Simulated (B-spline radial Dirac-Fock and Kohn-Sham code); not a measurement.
## X-ray emission lines of Pa

System: the Pa atom, 1s2 2s2 2p6 3s2 3p6 3d10 4s2 4p6 4d10 4f14 5s2 5p6 5d10 5f2 6s2 6p6 6d1 7s2.

These are calculated numbers from a radial atomic solver; the model is relaxed Dirac-Fock hole states (ΔSCF) with Breit and QED corrections and a finite nucleus. A line energy is the difference of two single-hole energies; the list is a selection of electric-dipole transitions between resolved j subshells. No correlation.

```csv
line,energy (keV),wavelength (Å),tabulated (keV),difference (eV)
Kβ2' (K-N3),111.581,0.11112,111.592,-10.5
Kβ2'' (K-N2),111.364,0.11133,111.379,-14.7
Kβ1 (K-M3),108.413,0.11436,108.422,-9.1
Kβ3 (K-M2),107.583,0.11525,107.595,-12.5
Kα1 (K-L3),95.863,0.12933,95.863,+0.1
Kα2 (K-L2),92.280,0.13436,92.282,-1.6
Lγ4 (L1-O3),20.916,0.59278,20.917,-1.1
Lγ6 (L2-O4),20.213,0.61340,20.217,-4.5
Lγ3 (L1-N3),20.102,0.61677,20.101,+1.0
Lγ2 (L1-N2),19.885,0.62351,19.888,-3.1
Lγ1 (L2-N4),19.561,0.63382,19.571,-9.6
Lγ5 (L2-N1),18.921,0.65526,18.931,-9.7
Lβ3 (L1-M3),16.933,0.73218,16.931,+2.5
Lβ1 (L2-M4),16.703,0.74230,16.708,-5.3
Lβ5 (L3-O5),16.637,0.74522,–,–
Lβ7 (L3-O1),16.418,0.75518,16.428,-10.3
Lβ4 (L1-M2),16.103,0.76994,16.104,-0.9
Lβ2 (L3-N5),16.019,0.77399,16.025,-6.2
Lβ15 (L3-N4),15.979,0.77593,15.990,-11.2
Lβ6 (L3-N1),15.339,0.80831,15.350,-11.3
```

The tabulated energies are for the element in its standard state (xraylib 4.2 line table). The largest relative deviation is 0.07 %.
